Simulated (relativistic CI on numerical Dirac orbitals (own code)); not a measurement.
# Inner-shell lines of Mc⁹²⁺

Calculated at this level of theory: Dirac-Coulomb-Breit CI, KLI orbitals optimised for each configuration, model QED, valence Slater integrals scaled by 0.9 (own radial code, finite nucleus).

CI space (outside the closed core 1s2 2s2 3s2 3p6): 2p6 3d5, 2p5 3d6, 2p5 3d5 4s. Levels of other configurations are missing.

The table holds the strongest lines. The upper levels have an inner-shell vacancy. Auger decay, open to those above the ionisation limit, is not computed, and radiative decays to configurations outside the model are missing too. Absolute energies can be off by a few tenths of a per cent, and at this charge the scaling can make term splittings too narrow, so close lines can change order. LS names give the leading component, which can be well under half, for lower levels too. Brackets number the levels in order of energy.

```tsv
λ (Å)	Upper	Lower	A (s⁻¹)	gA (s⁻¹)
0.540441	2p5 3d6 2I°_13/2 [100]	2p6 3d5 2I_13/2 [13]	8.12e+15	1.14e+17
0.540343	2p5 3d6 4G°_11/2 [101]	2p6 3d5 4G_11/2 [12]	6.41e+15	7.69e+16
0.540245	2p5 3d6 2D°_5/2 [45]	2p6 3d5 2D_5/2 [1]	1.75e+16	1.05e+17
0.540198	2p5 3d6 2G°_9/2 [130]	2p6 3d5 2G_9/2 [25]	8.00e+15	8.00e+16
0.540158	2p5 3d6 2H°_11/2 [69]	2p6 3d5 2H_11/2 [3]	1.19e+16	1.43e+17
0.540026	2p5 3d6 2G°_9/2 [71]	2p6 3d5 2H_11/2 [3]	7.23e+15	7.23e+16
0.539757	2p5 3d6 2F°_7/2 [83]	2p6 3d5 2G_9/2 [6]	1.32e+16	1.05e+17
0.539659	2p5 3d6 2F°_7/2 [134]	2p6 3d5 2G_9/2 [25]	1.27e+16	1.01e+17
0.539638	2p5 3d6 2F°_7/2 [150]	2p6 3d5 2G_9/2 [32]	1.29e+16	1.03e+17
0.539619	2p5 3d6 4G°_11/2 [114]	2p6 3d5 2I_13/2 [13]	5.47e+15	6.56e+16
0.539513	2p5 3d6 2G°_9/2 [147]	2p6 3d5 2H_11/2 [29]	1.21e+16	1.21e+17
0.539501	2p5 3d6 4D°_5/2 [148]	2p6 3d5 2F_7/2 [30]	1.09e+16	6.55e+16
0.539489	2p5 3d6 2F°_7/2 [119]	2p6 3d5 4G_9/2 [15]	1.12e+16	8.97e+16
0.539476	2p5 3d6 2H°_11/2 [118]	2p6 3d5 2I_13/2 [13]	8.31e+15	9.97e+16
0.539343	2p5 3d6 2H°_9/2 [120]	2p6 3d5 4G_11/2 [12]	7.72e+15	7.72e+16
0.354616	2p5 3d6 2G°_9/2 [429]	2p6 3d5 2H_11/2 [3]	9.68e+15	9.68e+16
0.354548	2p5 3d6 2I°_13/2 [436]	2p6 3d5 2I_13/2 [13]	6.18e+15	8.66e+16
0.354352	2p5 3d6 2H°_11/2 [442]	2p6 3d5 2I_13/2 [13]	1.01e+16	1.22e+17
0.354286	2p5 3d6 2H°_11/2 [469]	2p6 3d5 2H_11/2 [29]	1.14e+16	1.36e+17
0.354151	2p5 3d6 2G°_7/2 [488]	2p6 3d5 2D_5/2 [37]	8.20e+15	6.56e+16
```

The run behind this took 1.6 s (wall time) on one thread (processor not recorded).
